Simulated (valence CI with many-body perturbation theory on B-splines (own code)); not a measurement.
# Which ion has this spectrum?

A relativistic CI+MBPT calculation for an atom or ion with 13 electrons gives these levels (eV):

| J | Parity | E | g |
| --- | --- | --- | --- |
| 1/2 | odd | 0.0 | 0.61 |
| 1/2 | even | 329.8 | 1.97 |
| 3/2 | odd | 3356.7 | 1.30 |
| 3/2 | even | 3626.0 | 1.56 |
| 5/2 | even | 3658.7 | 1.29 |
| 3/2 | even | 3685.2 | 0.97 |
| 1/2 | even | 3711.7 | 1.30 |
| 3/2 | even | 3775.2 | 0.82 |
| 3/2 | odd | 3985.6 | 0.59 |
| 5/2 | odd | 4022.6 | 0.98 |
| 3/2 | odd | 4022.6 | 1.15 |
| 1/2 | odd | 4077.9 | 0.41 |
| 3/2 | odd | 4103.0 | 1.23 |
| 5/2 | even | 4343.2 | 1.17 |

The energies are calculated, and their last digits are not significant.

Problem. Which is it?
A. Lv103+
B. Fl101+
C. Rg98+
D. Mc102+

Solution. B. Fl101+, ground level (3s^2 3p1/2) J=1/2.

Cost: the run behind this needed 1.7 min of wall time on one thread of Arm Neoverse V1. The host was shared with other jobs, which can slow a run.
